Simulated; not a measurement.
All-electron atom: Pu23+ in [Xe] 4f14 5d3.

All-electron calculation, Dirac Kohn-Sham, PBE, spin-unpolarised, spherical densities, finite nucleus; open shells fill j = l - 1/2 first; Fermi nuclear charge, rms radius 5.8948 fm. Program: a radial shooting solver on a logarithmic mesh with Libxc functionals.

Energy parts (eV):
part                       energy
total                  -802073.97
kinetic                 993527.68
electron-nucleus      -2040722.03
Hartree                 258085.04
exchange-correlation    -12964.66

Orbitals (lengths in bohr, moments of r in powers of bohr; r(max) is where P^2 peaks):
orbital,occ.,eigenvalue (eV),r(max),small-component weight
1s1/2,2,-122425.8,0.007818,1.34e-01
2s1/2,2,-23503.57,0.04699,3.17e-02
2p1/2,2,-22727.43,0.03331,3.19e-02
2p3/2,4,-18466.05,0.04250,2.67e-02
3s1/2,2,-6379.587,0.1327,1.09e-02
3p1/2,2,-6020.591,0.1226,1.09e-02
3p3/2,4,-5031.796,0.1408,9.38e-03
3d3/2,4,-4458.304,0.1081,9.27e-03
3d5/2,6,-4259.851,0.1129,8.90e-03
4s1/2,2,-2038.138,0.2946,4.03e-03
4p1/2,2,-1873.906,0.2901,3.93e-03
4p3/2,4,-1610.945,0.3248,3.35e-03
4d3/2,4,-1348.113,0.3119,3.14e-03
4d5/2,6,-1299.715,0.3218,3.01e-03
4f5/2,6,-954.3011,0.2713,2.68e-03
4f7/2,8,-941.2555,0.2755,2.62e-03
5s1/2,2,-838.1683,0.5979,1.45e-03
5p1/2,2,-770.1769,0.6104,1.37e-03
5p3/2,4,-696.6025,0.6730,1.21e-03
5d3/2,3,-591.3714,0.7048,1.07e-03
5d5/2,0,-578.4836,0.7224,1.03e-03
6s1/2,0,-453.9215,1.090,6.74e-04
6p1/2,0,-423.5292,1.130,6.40e-04
6p3/2,0,-394.4124,1.220,5.85e-04

The highest occupied level is 5d3/2 at -591.37 eV. The electron density at the nucleus is 7.244e+06 e/bohr^3.

Cost: the run behind this needed 0.17 s of wall time on one thread (processor not recorded).
